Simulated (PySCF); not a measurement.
fluoronium with 1 HF (F₂H₃), SMILES F.[FH2+] (of its parts, which are bonded in the computed structure), charge +1, multiplicity 1. Coordinates come from a ωB97X-D3(BJ)/def2-TZVP optimisation.

Level of theory: ωB97X-D3(BJ)/def2-TZVP run with PySCF.

Harmonic wavenumbers (cm⁻¹): 114, 457, 585, 780, 930, 1380, 1714, 3777, 3788. Rotational constants (GHz): 399.3, 9.062, 8.861; symmetry number 2.

### Question
Work out the zero-point energy and the ideal-gas rigid-rotor harmonic-oscillator thermochemistry at 298.15 K and 1 atm.

### Answer
ZPE = ½ Σ hcν = ½ × 13524 cm⁻¹ = 80.89 kJ/mol. H − E(el) = 94.16 kJ/mol. Entropy in J/(mol K): translation 155.07, rotation 77.27, vibration 20.21, total 252.54. G − E(el) = 18.87 kJ/mol. Cp = 56.86 J/(mol K). Modes under 150 cm⁻¹ make the vibrational entropy uncertain.
